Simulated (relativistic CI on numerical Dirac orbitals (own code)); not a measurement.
# Fr3+: what numerical and physical settings do to a radial Dirac CI calculation

Reference input:

```
atom Fr  Z=87  charge=3  electrons=84
nucleus A=223  rms_radius_fm=5.6951
hamiltonian dirac-coulomb  breit=on  qed=on  c_scale=1
orbitals kli  potential=per-configuration
slater_scale 1
correlation none
mixing on
grid step=0.0125 r_max=64.9
scf mixing=0.4 start=green max_iterations=150 tolerance=2e-08 node_fill=0.05
configurations
  [Xe] 4f14 5d10 6s2 6p4
  [Xe] 4f14 5d10 6s2 6p3 6d
end
```

Computed lowest total energy -24254.03363 Ha, first excitation 14304.3 cm⁻¹, 24 SCF steps. Runs with settings changed; * marks those that are bad on purpose (the QED terms keep the true α when c is scaled):

```tsv
Changed	Outcome	Lowest level	ΔE (Ha)	First excitation (cm⁻¹)	SCF steps	Message
iteration limit 20	converged	6p⁴ ³P2	0	14304.3	24	
SCF tolerance 1e-10	converged	6p⁴ ³P2	7.42e-10	14304.3	28	
Breit term off, nuclear radius 6.2646 fm	converged	6p⁴ ³P2	-29	14327.9	24	
speed of light × 2, SCF tolerance 1e-10, SCF mixing 0.05	converged	6p⁴ ³P2	1410	6661.3	52	
SCF mixing 1.3 *	converged	6p⁴ ³P2	-2.18e-10	14304.3	28	
iteration limit 4 *	not converged				4	SCF of 1s2 2s2 2p6 3s2 3p6 3d10 4s2 4p6 4d10 4f14 5s2 5p6 5d10 6s2 6p4 did not converge
```

With so few configurations and no correlation, terms lie too far apart (by 10 to 50 % near neutrality), their order can be wrong, and levels of other configurations are missing.
